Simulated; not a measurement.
All-electron atom: Mc I in [Rn] 5f14 6d10 7s2 7p1 6f2 (a chosen configuration; the ground configuration is not known). Method: scalar-relativistic Kohn-Sham, PBE, spin-polarised, spherical densities, point nucleus; open shells are filled with parallel spins first (spin-orbit coupling, left out, can overturn this in heavy ions); computed with a radial shooting solver on a logarithmic mesh with Libxc functionals.

Unscreened Slater integrals over Kohn-Sham orbitals (cm^-1). They are taken over the spin-up orbitals. Empty in this configuration: 7d.

\begin{tabular}{lr}
integral & value \\ \hline
F0(6f,6f) & 20452 \\
F2(6f,6f) & 10468 \\
F4(6f,6f) & 6798.5 \\
F6(6f,6f) & 4973.1 \\
F0(6f,7p) & 26832 \\
F2(6f,7p) & 5695.9 \\
G2(6f,7p) & 2776.5 \\
G4(6f,7p) & 1807.5 \\
F0(6f,7s) & 27182 \\
G3(6f,7s) & 1017.8 \\
F0(6f,6d) & 27301 \\
F2(6f,6d) & 2201.5 \\
F4(6f,6d) & 676.07 \\
G1(6f,6d) & 811.23 \\
G3(6f,6d) & 480.86 \\
G5(6f,6d) & 335.33 \\
F0(6f,7d) & 24802 \\
F2(6f,7d) & 10214 \\
F4(6f,7d) & 6007.6 \\
G1(6f,7d) & 11287 \\
G3(6f,7d) & 6632.5 \\
G5(6f,7d) & 4576.5 \\
F0(7p,7p) & 69484 \\
F2(7p,7p) & 38284 \\
F0(7p,7s) & 79457 \\
G1(7p,7s) & 38961 \\
F0(7p,6d) & 84056 \\
F2(7p,6d) & 29842 \\
G1(7p,6d) & 13026 \\
G3(7p,6d) & 10655 \\
F0(7p,7d) & 44382 \\
F2(7p,7d) & 17283 \\
G1(7p,7d) & 14593 \\
G3(7p,7d) & 9297.7 \\
F0(7s,7s) & 99362 \\
F0(7s,6d) & 111540 \\
G2(7s,6d) & 38468 \\
F0(7s,7d) & 46116 \\
G2(7s,7d) & 2902.8 \\
F0(6d,6d) & 135500 \\
F2(6d,6d) & 72759 \\
F4(6d,6d) & 49191 \\
F0(6d,7d) & 47052 \\
F2(6d,7d) & 7994.7 \\
F4(6d,7d) & 3086.6 \\
G0(6d,7d) & 1385.5 \\
G2(6d,7d) & 1812.5 \\
G4(6d,7d) & 1513.7 \\
F0(7d,7d) & 35968 \\
F2(7d,7d) & 18727 \\
F4(7d,7d) & 12271 \\
\end{tabular}

Derived for the open shells (J is the average intra-shell exchange parameter used in DFT+U). 7p: J = F2/5 = 7657 cm^-1. 6f: F4/F2 = 0.649, F6/F2 = 0.475, J = (286 F2 + 195 F4 + 250 F6)/6435 = 864.4 cm^-1.

Time and hardware: the calculation behind this took 0.69 s of wall time on one thread (processor not recorded).
